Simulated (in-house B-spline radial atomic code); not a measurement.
# RPA and G0W0 on r2SCAN: Bh VIII (Bh7+)

Configuration [Rn] 5f14, mean-field start r2SCAN. Computed with a B-spline radial code for spherical atoms: all electrons, scalar-relativistic (spin-free one-electron X2C), finite nucleus, each spin shell either full or empty, empty states to l = 9 with an (l + 1/2)⁻⁴ tail; G0W0 by contour deformation at full frequency.

Without the two-electron picture change, the correlation of inner shells comes somewhat too large for so heavy an element.

Command:
```bash
python run_gw.py task.json out
```
Settings (radii: box in bohr, nucleus in fm):
```
Z                        107
electrons                100
configuration            [Rn] 5f14
hamiltonian              x2c
method                   r2scan
lmax                     9
rms_radius               5.97332
spin_polarised           False
box_radius               8.41
intervals                65
```

Cost of the run: 7.1 s on 1 thread of Arm Neoverse N1, on a shared host.

Energies (hartree):

```
                                     term         value
                         mean-field total  -41552.19036
Hartree-Fock functional on these orbitals  -41540.57386
                      direct second order       -11.121
                    second-order exchange        2.6698
                         SOSEX correction        2.5295
```

(1) What is the RPA correlation energy, and what remains with SOSEX?

Quasi-particle levels (eV):

| level | occupied | mean field | Σx - vxc | Σc | QP weight | G0W0 |
| --- | --- | --- | --- | --- | --- | --- |
| 5f | yes | -122.93 | -12.25 | ? | ? | ? |
| 6p | yes | -129.08 | -7.99 | -1.00 | 0.969 | -138.07 |
| 6d | no | -79.39 | 7.23 | -1.82 | 0.978 | -73.97 |

G0W0 = mean field + (Σx - vxc) + Σc, with Σc (partial-wave tail included) taken at the quasi-particle energy. Only the outer levels were computed. Levels of low weight are left out.

(2) Where does G0W0 put 5f?

Answers

(1) RPA gives -9.8351 hartree (-2.68 eV per electron); RPA + SOSEX gives -7.3056, and the second-order doubles -8.4514 hartree (no singles). SOSEX takes back 26 % of the RPA value.

(2) At -134.04 eV, with Σc = 1.14 eV and a quasi-particle weight of 0.956. The tabulated removal energy is 134 ± 2.1 eV (NIST, tabulated theory); the calculation leaves out spin-orbit coupling, Breit and QED terms, and what these don't explain is the method's own error.
